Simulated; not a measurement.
Program: an electronic-structure code.

Input:

```yaml
crystal:
  periodic: [false, false, false]
  atoms:
    - { symbol: B, position_ang: [0.0, 0.0, 0.0] }
    - { symbol: "N", position_ang: [0.0, 0.0, 1.9] }
    - { symbol: H, position_ang: [-0.877, -0.2713, 2.43] }
    - { symbol: H, position_ang: [0.877, 0.2713, 2.43] }
    - { symbol: O, position_ang: [1.2211, 0.0, -0.705] }
    - { symbol: H, position_ang: [1.5209, -0.9519, -0.8599] }
    - { symbol: Cl, position_ang: [-1.6108, 0.0, -0.93] }
    - { symbol: O, position_ang: [-0.4975, 1.5446, 0.5392] }
    - { symbol: H, position_ang: [-1.4276, 1.738, 0.1962] }
    - { symbol: H, position_ang: [-0.3332, 1.0344, 1.5734] }
basis:
  gaussian: { orbitals: def2-SVP }
hamiltonian:
  xc: hf
neb:
  order_check: false
  images: 9
  f_tol: 0.05
  max_iterations: 60
  final_atoms:
    - { symbol: B, position_ang: [0.0, 0.0, 0.0] }
    - { symbol: "N", position_ang: [0.0, 0.0, 1.9] }
    - { symbol: H, position_ang: [-0.877, -0.2713, 2.43] }
    - { symbol: H, position_ang: [0.877, 0.2713, 2.43] }
    - { symbol: O, position_ang: [1.2211, 0.0, -0.705] }
    - { symbol: H, position_ang: [1.5209, -0.9519, -0.8599] }
    - { symbol: Cl, position_ang: [-1.6108, 0.0, -0.93] }
    - { symbol: O, position_ang: [-0.4975, 1.5446, 0.5392] }
    - { symbol: H, position_ang: [-1.4276, 1.738, 0.1962] }
    - { symbol: H, position_ang: [-0.3332, 1.0344, 1.5734] }
  initial_path:
    images:
      - { positions_ang: [[0.0, 0.0, 0.0], [0.0, 0.0, 1.9], [-0.877, -0.2713, 2.43], [0.877, 0.2713, 2.43], [1.2211, 0.0, -0.705], [1.5209, -0.9519, -0.8599], [-1.6108, 0.0, -0.93], [-0.4975, 1.5446, 0.5392], [-1.4276, 1.738, 0.1962], [-0.3332, 1.0344, 1.5734]] }
      - { positions_ang: [[0.0, 0.0, 0.0], [0.0, 0.0, 1.9], [-0.877, -0.2713, 2.43], [0.877, 0.2713, 2.43], [1.2211, 0.0, -0.705], [1.5209, -0.9519, -0.8599], [-1.6108, 0.0, -0.93], [-0.4975, 1.5446, 0.5392], [-1.4276, 1.738, 0.1962], [-0.3332, 1.0344, 1.5734]] }
      - { positions_ang: [[0.0, 0.0, 0.0], [0.0, 0.0, 1.9], [-0.877, -0.2713, 2.43], [0.877, 0.2713, 2.43], [1.2211, 0.0, -0.705], [1.5209, -0.9519, -0.8599], [-1.6108, 0.0, -0.93], [-0.4975, 1.5446, 0.5392], [-1.4276, 1.738, 0.1962], [-0.3332, 1.0344, 1.5734]] }
      - { positions_ang: [[0.0, 0.0, 0.0], [0.0, 0.0, 1.9], [-0.877, -0.2713, 2.43], [0.877, 0.2713, 2.43], [1.2211, 0.0, -0.705], [1.5209, -0.9519, -0.8599], [-1.6108, 0.0, -0.93], [-0.4975, 1.5446, 0.5392], [-1.4276, 1.738, 0.1962], [-0.3332, 1.0344, 1.5734]] }
      - { positions_ang: [[0.0, 0.0, 0.0], [0.0, 0.0, 1.9], [-0.877, -0.2713, 2.43], [0.877, 0.2713, 2.43], [1.2211, 0.0, -0.705], [1.5209, -0.9519, -0.8599], [-1.6108, 0.0, -0.93], [-0.4975, 1.5446, 0.5392], [-1.4276, 1.738, 0.1962], [-0.3332, 1.0344, 1.5734]] }
      - { positions_ang: [[0.0, 0.0, 0.0], [0.0, 0.0, 1.9], [-0.877, -0.2713, 2.43], [0.877, 0.2713, 2.43], [1.2211, 0.0, -0.705], [1.5209, -0.9519, -0.8599], [-1.6108, 0.0, -0.93], [-0.4975, 1.5446, 0.5392], [-1.4276, 1.738, 0.1962], [-0.3332, 1.0344, 1.5734]] }
      - { positions_ang: [[0.0, 0.0, 0.0], [0.0, 0.0, 1.9], [-0.877, -0.2713, 2.43], [0.877, 0.2713, 2.43], [1.2211, 0.0, -0.705], [1.5209, -0.9519, -0.8599], [-1.6108, 0.0, -0.93], [-0.4975, 1.5446, 0.5392], [-1.4276, 1.738, 0.1962], [-0.3332, 1.0344, 1.5734]] }
      - { positions_ang: [[0.0, 0.0, 0.0], [0.0, 0.0, 1.9], [-0.877, -0.2713, 2.43], [0.877, 0.2713, 2.43], [1.2211, 0.0, -0.705], [1.5209, -0.9519, -0.8599], [-1.6108, 0.0, -0.93], [-0.4975, 1.5446, 0.5392], [-1.4276, 1.738, 0.1962], [-0.3332, 1.0344, 1.5734]] }
      - { positions_ang: [[0.0, 0.0, 0.0], [0.0, 0.0, 1.9], [-0.877, -0.2713, 2.43], [0.877, 0.2713, 2.43], [1.2211, 0.0, -0.705], [1.5209, -0.9519, -0.8599], [-1.6108, 0.0, -0.93], [-0.4975, 1.5446, 0.5392], [-1.4276, 1.738, 0.1962], [-0.3332, 1.0344, 1.5734]] }
      - { positions_ang: [[0.0, 0.0, 0.0], [0.0, 0.0, 1.9], [-0.877, -0.2713, 2.43], [0.877, 0.2713, 2.43], [1.2211, 0.0, -0.705], [1.5209, -0.9519, -0.8599], [-1.6108, 0.0, -0.93], [-0.4975, 1.5446, 0.5392], [-1.4276, 1.738, 0.1962], [-0.3332, 1.0344, 1.5734]] }
      - { positions_ang: [[0.0, 0.0, 0.0], [0.0, 0.0, 1.9], [-0.877, -0.2713, 2.43], [0.877, 0.2713, 2.43], [1.2211, 0.0, -0.705], [1.5209, -0.9519, -0.8599], [-1.6108, 0.0, -0.93], [-0.4975, 1.5446, 0.5392], [-1.4276, 1.738, 0.1962], [-0.3332, 1.0344, 1.5734]] }
```

Command:

```bash
$ dft run input.yaml --threads 2 --pin off --max-ram 3072MiB --backend cpu --events-out ev --progress --plain --runs-dir out
```

Task: What happens?

Result: The program refused the input.

```
Error: invalid value for `neb.final_atoms`: is identical to crystal.atoms — the two endpoints must differ for a path to exist
```
